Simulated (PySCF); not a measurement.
All values are calculated (PySCF 2.14): shieldings: GIAO PBE0/pcSseg-1, coordinates at the GFN2-xTB level. Gas phase, rapidly exchanging positions averaged, relativity neglected, single conformer.

Chemical shifts δ = σref − σ; $^{1}$H (31.72 ppm) and $^{13}$C (186.93 ppm) against TMS, all at this level. Shifts are as computed. Against solution values, carbons near 30 ppm lie about +3 ppm off and those near 130 ppm about +5 ppm. Of 1211 compounds with measured shifts, 218 miss one by over three times the rms of a fit or turn the order of signals round; such compounds aren't used in these exercises. OH and NH positions are gas-phase values without hydrogen bonding to other molecules.

**Question.** Order these molecules by the shift of their most shielded carbon, lowest δ first.
A. COC[SiH](O)O
B. CC(=O)c1cpc(C)pc1
C. C[SiH](C)c1occc1F
D. Cc1[pH]c(F)cc1C(F)(F)F

**Answer.** C (-3.8 ppm, methyl carbon bonded to Si), D (16.1 ppm, methyl carbon on an unsaturated ring), B (28.4 ppm, methyl carbon α to a carbonyl), A (65.6 ppm, methyl carbon bonded to O).

**Question.** Order these molecules by the shift of their most deshielded carbon-bound hydrogen, lowest δ first.
A. CC(=O)c1cpc(C)pc1
B. Cc1[pH]c(F)cc1C(F)(F)F
C. COC[SiH](O)O
D. C[SiH](C)c1occc1F

**Answer.** C (3.45 ppm, hydrogen on a methyl carbon bonded to O), B (6.87 ppm, hydrogen on a unsaturated ring CH), D (7.53 ppm, hydrogen on an aromatic CH next to the ring oxygen), A (10.05 ppm, hydrogen on an aromatic CH).

**Question.** How many $^{13}$C and $^{1}$H signals does each give (equivalence by symmetry and fast rotation, but not about amide C–N or C=N bonds)? `Cc1[pH]c(F)cc1C(F)(F)F`, `C[SiH](C)c1occc1F`, `COC[SiH](O)O`, `CC(=O)c1cpc(C)pc1`

**Answer.** Cc1[pH]c(F)cc1C(F)(F)F: 6 C, 3 H; C[SiH](C)c1occc1F: 5 C, 4 H; COC[SiH](O)O: 2 C, 4 H; CC(=O)c1cpc(C)pc1: 6 C, 3 H.

Timing: 4 timed runs behind this (PBE0/pcSseg-1 NMR shielding; inputs of 14 to 18 atoms) took 15 s to 2 min of wall time each, on one thread of Arm Neoverse N1 or Intel Xeon at 2.5 GHz (where recorded). Some hosts were shared with other jobs, which can slow a run.
